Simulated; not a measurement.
Reaction (substitution at a C–Si bond): `C#C[SiH2][GeH3]` + `CC(N)=O` → `C#CNC(C)=O` + `[SiH3][GeH3]`

Isolated molecules relaxed with PBE0-D4/def2-TZVP; ΔE leaves out vibrations. CCSD(T)/CBS adds triple-zeta CCSD(T) − MP2 to the extrapolated MP2 energy (def2 sets, frozen cores). Functionals use def2-TZVPP. B3LYP here is the variant with VWN-RPA as its local correlation; programs differ in this. For Ge outer-core shells are correlated without core-valence functions, which leaves a few kJ/mol of doubt a bond. Scalar relativity is left out up to krypton. Each species was taken in one conformer, which may not be the lowest.

| level | ΔE (kJ/mol) | difference from CCSD(T)/CBS |
| --- | --- | --- |
| B3LYP-D4 | 93.9 | -10.7 |
| ωB97M-V | 99.1 | -5.5 |
| PBE0 | 91.1 | -13.5 |
| B3LYP | 93.5 | -11.1 |
| HF/def2-TZVPP | 101.5 | -3.1 |
| CCSD/def2-TZVPP | 101.6 | -3.0 |
| MP2/def2-QZVPP | 107.1 | 2.5 |
| SCS-MP2/def2-QZVPP | 106.3 | 1.7 |
| HF/CBS(def2) | 101.5 | -3.1 |
| CCSD/CBS(def2) | 104.6 | 0.0 |
| CCSD(T)/CBS | 104.6 | 0 |

Largest T1 diagnostic among the species: 0.015.

From PBE to PBE0 (25 % exact exchange), in def2-TZVPP and without D4, ΔE moves by +3.3 kJ/mol.

CCSD(T)/CBS has its own doubt, a few kJ/mol and more with outer-core shells, so smaller differences from it don't rank the levels.

Wall-clock times of runs on species here (8 to 11 atoms): PBE0-D4/def2-TZVPP single point (4 runs), 0.8 to 4.7 s each; CCSD(T)/def2-TZVPP single point (4 runs), 10 s to 3.4 min each. They ran on 2 to 4 threads of Arm Neoverse N1 or Arm Neoverse V1 (where recorded). Some hosts were shared with other jobs. The program was a development build.
